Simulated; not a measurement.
Ionisation ladder of scandium, from Sc to Sc20+. Each ion is in the ground configuration listed by NIST, and IE = E(next ion) - E(this ion), with E = 0 for the bare nucleus. All-electron calculation, Dirac Kohn-Sham, relativistic LDA (MacDonald-Vosko exchange, VWN5 correlation), spin-unpolarised, spherical densities, finite nucleus; open shells fill j = l - 1/2 first; Fermi nuclear charge, rms radius 3.5459 fm. Program: a radial shooting solver on a logarithmic mesh with Libxc functionals.

species	configuration	E (hartree)	IE, Delta-SCF (eV)	-e(HOMO) (eV)	HOMO	<r> HOMO (bohr)	IE, NIST (eV)	kind	error (eV)
Sc	[Ar] 3d1 4s2	-761.83572	7.053	3.457	3d3/2	1.85	6.561	exp.	+0.491
Sc+	[Ar] 3d1 4s1	-761.57654	12.943	9.943	4s1/2	3.34	12.800	exp.	+0.143
Sc2+	[Ar] 3d1	-761.10089	25.137	18.163	3d3/2	1.56	24.757	exp.	+0.380
Sc3+	[Ar]	-760.17714	73.719	64.443	3p3/2	1.13	73.489	exp.	+0.229
Sc4+	[Ne] 3s2 3p5	-757.46803	92.995	83.179	3p3/2	1.09	91.95	semi-emp.	+1.045
Sc5+	[Ne] 3s2 3p4	-754.05054	113.29	102.98	3p3/2	1.06	110.68	semi-emp.	+2.6
Sc6+	[Ne] 3s2 3p3	-749.88712	134.53	123.76	3p3/2	1.02	138.0	semi-emp.	-3.5
Sc7+	[Ne] 3s2 3p2	-744.94330	157.40	146.18	3p1/2	0.988	158.1	semi-emp.	-0.7
Sc8+	[Ne] 3s2 3p1	-739.15879	180.33	168.76	3p1/2	0.960	180.0	exp.	+0.3
Sc9+	[Ne] 3s2	-732.53187	226.46	214.67	3s1/2	0.927	225.18	semi-emp.	+1.3
Sc10+	[Ne] 3s1	-724.20947	249.42	238.21	3s1/2	0.908	249.80	semi-emp.	-0.4
Sc11+	[Ne]	-715.04361	686.83	650.36	2p3/2	0.302	687.4	exp.	-0.5
Sc12+	[He] 2s2 2p5	-689.80314	761.55	723.74	2p3/2	0.295	758	semi-emp.	+3.8
Sc13+	[He] 2s2 2p4	-661.81680	838.86	799.78	2p3/2	0.288	833	semi-emp.	+5.7
Sc14+	[He] 2s2 2p3	-630.98938	918.59	878.34	2p3/2	0.281	927	semi-emp.	-7.9
Sc15+	[He] 2s2 2p2	-597.23172	1006.7	965.13	2p1/2	0.273	1008.6	semi-emp.	-1.9
Sc16+	[He] 2s2 2p1	-560.23488	1091.0	1048.6	2p1/2	0.267	1093.5	semi-emp.	-2.5
Sc17+	[He] 2s2	-520.14054	1211.9	1176.0	2s1/2	0.306	1213.1	semi-emp.	-1.2
Sc18+	[He] 2s1	-475.60234	1280.4	1247.5	2s1/2	0.302	1288.0	theory	-7.6
Sc19+	[He]	-428.54965	5682.3	5524.1	1s1/2	0.0725	5674.9	theory	+7.4
Sc20+	1s1	-219.72929	5979.1	5838.6	1s1/2	0.0713	6033.8	theory	-54.6

Reference values: NIST Atomic Spectra Database (exp. = measured, semi-emp. = semi-empirical, theory = theoretical value adopted there). Errors are taken from the NIST values before rounding. The ionisation energy per charge of the ion left behind rises most, in proportion, at Sc19+ ([He]), from 67.388 to 284.11 eV. Against the entries that are not theoretical the mean signed error is +0.6 % and the largest +7.5 %. Spin polarisation and multiplet splitting are left out, so open shells lie too high by an amount that depends on their filling.

Beside tabulated values, note that spin-unpolarised runs miss the spin-polarisation part of the exchange energy of open shells.

Run times: 21 timed runs behind this needed 0.01 to 0.08 s of wall time each (median 0.04 s), on one thread (processor not recorded).
